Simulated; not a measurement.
Species: Ga+. Configuration: [Ar] 3d10 4s1.5 5s0.5 (fractional occupations, a model configuration).

Method: Dirac Kohn-Sham, XLYP, spin-unpolarised, spherical densities, finite nucleus; Fermi nuclear charge, rms radius 3.9973 fm; computed with a radial shooting solver on a logarithmic mesh with Libxc functionals.

Energy parts (hartree):
| part | energy |
|---|---|
| total | -1944.24979 |
| kinetic | 1982.97245 |
| electron-nucleus | -4678.20329 |
| Hartree | 826.93271 |
| exchange-correlation | -75.95166 |

Orbitals (lengths in bohr, moments of r in powers of bohr; r(max) is where P^2 peaks):
| orbital | occ. | eigenvalue (hartree) | <r^2> | <r> | r(max) | <r^4> | small-component weight |
|---|---|---|---|---|---|---|---|
| 1s1/2 | 2 | -376.4183 | 0.003177 | 0.04859 | 0.03178 | 0.00002598 | 1.26e-02 |
| 2s1/2 | 2 | -46.80625 | 0.05591 | 0.2176 | 0.1825 | 0.005431 | 2.41e-03 |
| 2p1/2 | 2 | -41.49117 | 0.04355 | 0.1883 | 0.1444 | 0.003841 | 2.40e-03 |
| 2p3/2 | 4 | -40.47366 | 0.04505 | 0.1918 | 0.1473 | 0.004085 | 2.36e-03 |
| 3s1/2 | 2 | -5.85453 | 0.4909 | 0.6518 | 0.5644 | 0.3917 | 5.45e-04 |
| 3p1/2 | 2 | -4.13751 | 0.5328 | 0.6718 | 0.5610 | 0.4994 | 4.95e-04 |
| 3p3/2 | 4 | -4.00393 | 0.5501 | 0.6827 | 0.5693 | 0.5327 | 4.83e-04 |
| 3d3/2 | 4 | -1.13030 | 0.8356 | 0.8009 | 0.5308 | 1.815 | 3.48e-04 |
| 3d5/2 | 6 | -1.11322 | 0.8488 | 0.8070 | 0.5337 | 1.876 | 3.45e-04 |
| 4s1/2 | 1.5 | -0.68648 | 5.360 | 2.162 | 1.815 | 46.68 | 6.14e-05 |
| 5s1/2 | 0.5 | -0.18965 | 37.26 | 5.751 | 5.243 | 2035 | 1.26e-05 |

The highest occupied level is 5s1/2 at -5.161 eV. The electron density at the nucleus is 2.827e+04 e/bohr^3. Summed over all electrons, <r^2> = 39.74 bohr^2, which gives a Langevin (diamagnetic) susceptibility term of -31.5 x 10^-6 cm^3/mol.

Run on one thread of a shared host, so times are rough (Arm Neoverse N1): 0.15 s of CPU time, 0.15 s wall, 17 iterations on 2314 mesh points.
